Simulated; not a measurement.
Isolated molecules relaxed with PBE0-D4/def2-TZVP; ΔE leaves out vibrations. CCSD(T)/CBS is the MP2 limit (def2-TZVPP, def2-QZVPP) plus CCSD(T) − MP2 in def2-TZVPP, frozen cores. This one scheme is used for every species. DFT in def2-TZVPP. B3LYP here is the variant with VWN-RPA as its local correlation; programs differ in this. def2 core potentials past Kr. For Sn outer-core shells are correlated without core-valence functions, which leaves a few kJ/mol of doubt a bond. One conformer a species, not always the lowest.

Reaction (formal exchange of groups at the Sn–Si bond): `[CH3][SnH2][SiH2]F` + `C=C` → `C=[CH][SnH2][CH3]` + `F[SiH3]`

| level | ΔE (kJ/mol) | difference from CCSD(T)/CBS |
| --- | --- | --- |
| PBE-D4 | 46.0 | 14.8 |
| r2SCAN-D4 | 40.2 | 9.0 |
| PBE0-D4 | 43.9 | 12.7 |
| B3LYP-D4 | 38.8 | 7.6 |
| ωB97X-V | 34.8 | 3.6 |
| ωB97M-V | 34.5 | 3.3 |
| B2PLYP | 33.8 | 2.6 |
| PBE | 47.4 | 16.2 |
| r2SCAN | 40.6 | 9.4 |
| PBE0 | 45.0 | 13.8 |
| B3LYP | 41.1 | 9.9 |
| HF/def2-TZVPP | 31.4 | 0.2 |
| MP2/def2-TZVPP | 22.5 | -8.7 |
| SCS-MP2/def2-TZVPP | 21.9 | -9.3 |
| CCSD/def2-TZVPP | 28.7 | -2.5 |
| CCSD(T)/def2-TZVPP | 27.3 | -3.9 |
| HF/def2-QZVPP | 31.0 | -0.2 |
| MP2/def2-QZVPP | 24.6 | -6.6 |
| SCS-MP2/def2-QZVPP | 23.9 | -7.3 |
| HF/CBS(def2) | 31.0 | -0.2 |
| MP2/CBS(def2) | 26.3 | -4.9 |
| CCSD/CBS(def2) | 32.6 | 1.4 |
| CCSD(T)/CBS | 31.2 | 0 |

Largest T1 diagnostic among the species: 0.012.

In def2-TZVPP, CCSD(T) changes the Hartree–Fock value by −4.1 kJ/mol (the triples alone add −1.4 kJ/mol) and MP2 changes it by −9.0 kJ/mol.

CCSD(T)/CBS has its own doubt, a few kJ/mol and more with outer-core shells, so smaller differences from it don't rank the levels.

Wall times of runs on species here (5 to 12 atoms): PBE-D4/def2-TZVPP single point (4 runs), 0.65 to 2.6 s each; B97M-V/def2-TZVPP single point (3 runs), 1.6 to 4.5 s each; PBE0-D4/def2-TZVP relaxation (4 runs), 2.8 to 25 s each; CCSD(T)/def2-TZVPP single point (4 runs), 1.4 s to 3.8 min each. They ran on 2 to 4 threads of various AMD EPYC, Arm Neoverse and Intel Xeon processors (where recorded). Some hosts were shared, and the program was a development build.
